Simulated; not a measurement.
Harmonic vibrations of Cu(CO)(SH) (CHCuOS) by finite differences.

```yaml
crystal:
  periodic: [false, false, false]
  atoms:
    - {symbol: Cu, position_ang: [0.243741, 0.098698, -0.077340]}
    - {symbol: C, position_ang: [0.230138, 0.104461, 1.710582]}
    - {symbol: O, position_ang: [0.207526, 0.102577, 2.851182]}
    - {symbol: S, position_ang: [0.285552, 0.103361, -2.206300]}
    - {symbol: H, position_ang: [-0.966957, -0.409097, -2.278134]}
basis:
  gaussian: {orbitals: def2-SVP}
hamiltonian: {xc: r2scan, dispersion: d4}
scf: {omitted_lower_state_checks: [starts]}
phonons: {temperatures: {t_min: 298.15, t_max: 900, t_step: 200}}
```

```sh
$ dft run in.yaml --threads 4 --pin off --events-out ev --progress --plain --max-ram 3916MiB
```

Output, abridged:

```
Functional definition: r2SCAN
mean field -58563.03446173 eV, -2152.1518210180 hartree, gradient 9.4e-6 eV, S^2 0.000000; 0 other end points of the search recorded, 0 dependent functions left out
mean field -58563.03444997 eV, -2152.1518205859 hartree, gradient 1.7e-6 eV, S^2 0.000000; 0 other end points of the search recorded, 0 dependent functions left out
mean field -58563.03445312 eV, -2152.1518207016 hartree, gradient 2.1e-6 eV, S^2 0.000000; 0 other end points of the search recorded, 0 dependent functions left out
mean field -58563.03445338 eV, -2152.1518207114 hartree, gradient 1.9e-6 eV, S^2 0.000000; 0 other end points of the search recorded, 0 dependent functions left out
mean field -58563.03445082 eV, -2152.1518206171 hartree, gradient 2.2e-6 eV, S^2 0.000000; 0 other end points of the search recorded, 0 dependent functions left out
mean field -58563.03437014 eV, -2152.1518176522 hartree, gradient 2.9e-6 eV, S^2 0.000000; 0 other end points of the search recorded, 0 dependent functions left out
mean field -58563.03437952 eV, -2152.1518179971 hartree, gradient 1.6e-6 eV, S^2 0.000000; 0 other end points of the search recorded, 0 dependent functions left out
mean field -58563.03445396 eV, -2152.1518207326 hartree, gradient 1.4e-6 eV, S^2 0.000000; 0 other end points of the search recorded, 0 dependent functions left out
mean field -58563.03444022 eV, -2152.1518202275 hartree, gradient 1.5e-6 eV, S^2 0.000000; 0 other end points of the search recorded, 0 dependent functions left out
mean field -58563.03444685 eV, -2152.1518204712 hartree, gradient 1.5e-6 eV, S^2 0.000000; 0 other end points of the search recorded, 0 dependent functions left out
mean field -58563.03444458 eV, -2152.1518203879 hartree, gradient 2.9e-6 eV, S^2 0.000000; 0 other end points of the search recorded, 0 dependent functions left out
mean field -58563.03404627 eV, -2152.1518057502 hartree, gradient 1.6e-6 eV, S^2 0.000000; 0 other end points of the search recorded, 0 dependent functions left out
mean field -58563.03407056 eV, -2152.1518066430 hartree, gradient 1.5e-6 eV, S^2 0.000000; 0 other end points of the search recorded, 0 dependent functions left out
mean field -58563.03445338 eV, -2152.1518207111 hartree, gradient 2.8e-6 eV, S^2 0.000000; 0 other end points of the search recorded, 0 dependent functions left out
mean field -58563.03446241 eV, -2152.1518210431 hartree, gradient 1.4e-6 eV, S^2 0.000000; 0 other end points of the search recorded, 0 dependent functions left out
mean field -58563.03445649 eV, -2152.1518208254 hartree, gradient 2.8e-6 eV, S^2 0.000000; 0 other end points of the search recorded, 0 dependent functions left out
mean field -58563.03445902 eV, -2152.1518209187 hartree, gradient 1.5e-6 eV, S^2 0.000000; 0 other end points of the search recorded, 0 dependent functions left out
mean field -58563.03412035 eV, -2152.1518084725 hartree, gradient 2.7e-6 eV, S^2 0.000000; 0 other end points of the search recorded, 0 dependent functions left out
mean field -58563.03406668 eV, -2152.1518065001 hartree, gradient 1.4e-6 eV, S^2 0.000000; 0 other end points of the search recorded, 0 dependent functions left out
mean field -58563.03439396 eV, -2152.1518185274 hartree, gradient 2.0e-6 eV, S^2 0.000000; 0 other end points of the search recorded, 0 dependent functions left out
mean field -58563.03439111 eV, -2152.1518184230 hartree, gradient 2.0e-6 eV, S^2 0.000000; 0 other end points of the search recorded, 0 dependent functions left out
mean field -58563.03444899 eV, -2152.1518205498 hartree, gradient 1.9e-6 eV, S^2 0.000000; 0 other end points of the search recorded, 0 dependent functions left out
mean field -58563.03444969 eV, -2152.1518205758 hartree, gradient 1.7e-6 eV, S^2 0.000000; 0 other end points of the search recorded, 0 dependent functions left out
mean field -58563.03440977 eV, -2152.1518191086 hartree, gradient 2.0e-6 eV, S^2 0.000000; 0 other end points of the search recorded, 0 dependent functions left out
mean field -58563.03442654 eV, -2152.1518197249 hartree, gradient 2.1e-6 eV, S^2 0.000000; 0 other end points of the search recorded, 0 dependent functions left out
mean field -58563.03439111 eV, -2152.1518184229 hartree, gradient 1.3e-6 eV, S^2 0.000000; 0 other end points of the search recorded, 0 dependent functions left out
mean field -58563.03439551 eV, -2152.1518185846 hartree, gradient 2.5e-6 eV, S^2 0.000000; 0 other end points of the search recorded, 0 dependent functions left out
mean field -58563.03444947 eV, -2152.1518205677 hartree, gradient 1.3e-6 eV, S^2 0.000000; 0 other end points of the search recorded, 0 dependent functions left out
mean field -58563.03445106 eV, -2152.1518206261 hartree, gradient 1.4e-6 eV, S^2 0.000000; 0 other end points of the search recorded, 0 dependent functions left out
mean field -58563.03445677 eV, -2152.1518208359 hartree, gradient 2.8e-6 eV, S^2 0.000000; 0 other end points of the search recorded, 0 dependent functions left out
mean field -58563.03445997 eV, -2152.1518209533 hartree, gradient 2.3e-6 eV, S^2 0.000000; 0 other end points of the search recorded, 0 dependent functions left out
Total energy: -58563.05829332 eV, -2152.1526968130 hartree
Atom 0 at     0.243741     0.098698    -0.077340 Å, force    -0.000737     0.000472    -0.001434 eV/Å
Atom 1 at     0.230138     0.104461     1.710582 Å, force     0.002683     0.000412    -0.006222 eV/Å
Atom 2 at     0.207526     0.102577     2.851182 Å, force    -0.001813    -0.000517     0.008459 eV/Å
Atom 3 at     0.285552     0.103361    -2.206300 Å, force     0.000733    -0.000005    -0.000730 eV/Å
Atom 4 at    -0.966957    -0.409097    -2.278134 Å, force    -0.000866    -0.000362    -0.000072 eV/Å
Dipole moment:    -0.173440    -0.066975     0.674629 e Å
Vibrations: 67.90 70.56 353.58 359.20 388.54 494.88 530.13 2186.31 2672.31 cm⁻¹, zero-point energy 0.441594 eV
Checks for a lower state left out: starts
```

Hardware: 4 threads of Arm Neoverse V2 on a shared host. Wall time 27 s.
